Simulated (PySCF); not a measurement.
Two species compared at the same levels of theory.

First species: C₆H₇F₃.
InChI=1S/C6H7F3/c7-3-6(9)4-1-2-5(4)8/h1,5-6H,2-3H2/t5-,6-/m1/s1

Second species: C₄H₁₀O₂Si.
Geometry (GFN2-xTB, Å), atoms numbered from 1 in this order:
```
atom  x, y, z in Å
C1     3.0572   -0.4927    0.1106
O2     1.6960   -0.6697    0.4067
C3     0.9048    0.4604    0.0972
Si4   -0.8510   -0.0433    0.6350
C5    -1.9930   -0.9572   -0.6128
O6    -2.9658    0.0981   -0.5864
C7    -2.3275    1.1117    0.2020
H8     3.5605   -1.4207    0.3742
H9     3.4832    0.3345    0.6923
H10    3.2073   -0.2848   -0.9561
H11    0.9828    0.6994   -0.9725
H12    1.2670    1.3380    0.6511
H13   -0.8431   -0.5752    1.9989
H14   -1.6201   -1.0997   -1.6326
H15   -2.4528   -1.8927   -0.2865
H16   -2.9851    1.4102    1.0207
H17   -2.1274    1.9956   -0.4122
```

Levels: wB97X-D/def2-SVPD for dipole moment, HOMO energy, LUMO energy, HOMO–LUMO gap, static isotropic polarisability and electronic spatial extent ⟨r²⟩ about the centre of nuclear charge; TDDFT wB97X-D/def2-SVPD for lowest singlet excitation; TDA wB97X-D/def2-SVPD for lowest triplet excitation (Tamm–Dancoff); GFN2-xTB for rotational constant A and rotational constant C. Geometries: GFN2-xTB. Each species is one conformer at its optimised geometry, gas phase, non-relativistic unless stated. Electronic properties by PySCF.

Dipoles, sizes and rotational constants follow the conformer. The torsions of the flexible species, by atom-mapped SMILES:
- `[F:1][CH2:2][C@@H:3]([F:4])[C:5]1=[CH:6][CH2:7][C@H:8]1[F:9]`: F1–C2–C3–F4 82°, C2–C3–C5–C6 -112°
- `[CH3:1][O:2][CH2:3][SiH:4]1[CH2:5][O:6][CH2:7]1`: C1–O2–C3–Si4 -179°, O2–C3–Si4–C5 -88°

(1) Which has the higher ⟨r²⟩?

(2) Which has the higher LUMO energy?

(3) Which has the higher static isotropic polarisability?

(4) Which of the two has the higher S1 energy, and by how much?

(5) Which of the two has the higher HOMO energy, and by how much?

(6) Which has the higher rotational constant C?

(7) Which of the two has the higher T1 energy, and by how much?

(8) Which of the two has the higher rotational constant A, and by how much?

Answers

(1) The first: 1318 bohr² against 1297 bohr², a difference of 21 bohr².

(2) The second: 1.94 eV against 1.28 eV, a difference of 0.66 eV.

(3) The second: 82.1 au against 70.2 au, a difference of 11.9 au.

(4) The first: 6.95 eV against 6.66 eV, a difference of 0.29 eV.

(5) The second: -9.04 eV against -9.78 eV, a difference of 0.74 eV.

(6) The second: 0.923 GHz against 0.812 GHz, a difference of 0.111 GHz.

(7) The second: 6.53 eV against 4.41 eV, a difference of 2.12 eV.

(8) The second: 6.448 GHz against 2.561 GHz, a difference of 3.887 GHz.

On the first: The 8 singlets span 6.95 to 8.93 eV, and their oscillator strengths add up to 0.35. The dipole matches unit charges of opposite sign 0.59 Å apart (1 e·Å = 4.8032 D).

On the second: A dipole of 3.05 D is allowed in C1, and pure rotational transitions are dipole-allowed. The 8 singlets span 6.66 to 7.74 eV, and their oscillator strengths add up to 0.21.

Two timed runs behind this (TDDFT wB97X-D/def2-SVPD; inputs of 16 to 17 atoms) took 2.1 min of wall time each, on one thread of Arm Neoverse N1 or Intel Xeon at 2.5 GHz. The hosts were shared, so the times are rough.
